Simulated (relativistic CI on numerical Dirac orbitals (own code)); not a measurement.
**Bh75+: q coefficients and field-shift factors**

Method of calculation: Dirac-Coulomb-Breit CI, KLI orbitals optimised for each configuration, derivatives by finite differences, unscaled Slater integrals, QED left out (own radial code, finite nucleus).

Configuration list (outside the closed core [Ar] 3d10): 4s²4p², 4s²4p4d, 4s4p³, 4s²4d², 4s²4p4f, 4p⁴, 4s4p²4d, 4s²4f². Levels of other configurations are missing.

With x = (α/α₀)² − 1 an excitation energy changes as ω = ω₀ + qx; K = 2q/ω₀ is the relative enhancement. Terms are leading LS components, so labels can repeat. The field-shift factor is F = δν/δ⟨r²⟩ for the transition from the lowest level.

Lowest level 4s²4p² ³P0.

| Level | ω₀ (cm⁻¹) | q (cm⁻¹) | K | F (GHz/fm²) |
| --- | --- | --- | --- | --- |
| 4s²4p² ³P1 | 5818450 | 9.605e+06 | 3.3 | -13200 |
| 4s²4p² ¹D2 | 5872951 | 9.589e+06 | 3.27 | -13200 |
| 4s4p³ ³P°2 | 7448804 | 1.007e+07 | 2.7 | -68500 |
| 4s4p³ ¹P°1 | 7646894 | 1.003e+07 | 2.62 | -65100 |
| 4s²4p4d ³F°2 | 8061646 | 9.786e+06 | 2.43 | -13000 |
| 4s²4p4d ³D°1 | 8349516 | 9.808e+06 | 2.35 | -16600 |
| 4s²4p4d ³P°2 | 9300984 | 1.097e+07 | 2.36 | -13100 |
| 4s²4p4d ³F°3 | 9318491 | 1.097e+07 | 2.36 | -12700 |
| 4s4p²4d ³D1 | 9692175 | 1.028e+07 | 2.12 | -68800 |
| 4s4p²4d ³D2 | 9751795 | 1.028e+07 | 2.11 | -68800 |
| 4s4p²4d ³D3 | 10891229 | 1.145e+07 | 2.1 | -67800 |
| 4s4p²4d ³D2 | 11010080 | 1.146e+07 | 2.08 | -68500 |
| 4s²4p4f ³G3 | 11638873 | 1.096e+07 | 1.88 | -12400 |
| 4s²4p² ³P2 | 11691955 | 1.481e+07 | 2.53 | -19200 |
| 4s²4p² ³P2 | 11780567 | 1.541e+07 | 2.62 | -20400 |
| 4s²4p² ¹S0 | 11864866 | 1.922e+07 | 3.24 | -26800 |
| 4s²4p4f ³D3 | 12045059 | 1.131e+07 | 1.88 | -13100 |
| 4s²4p4f ³G4 | 12047922 | 1.131e+07 | 1.88 | -12300 |
| 4s4p³ ³D°2 | 13190108 | 1.964e+07 | 2.98 | -81300 |
| 4s4p³ ³D°3 | 13328313 | 1.965e+07 | 2.95 | -81200 |
| 4s4p³ ³P°0 | 13401153 | 1.962e+07 | 2.93 | -79000 |
| 4s4p³ ³P°1 | 13529733 | 1.965e+07 | 2.9 | -79500 |
| 4s4p³ ¹D°2 | 13534412 | 1.96e+07 | 2.9 | -77000 |

At this charge energies of transitions that change n are usually good to better than 1 %, and those within a shell (Δn = 0) to a few per cent.
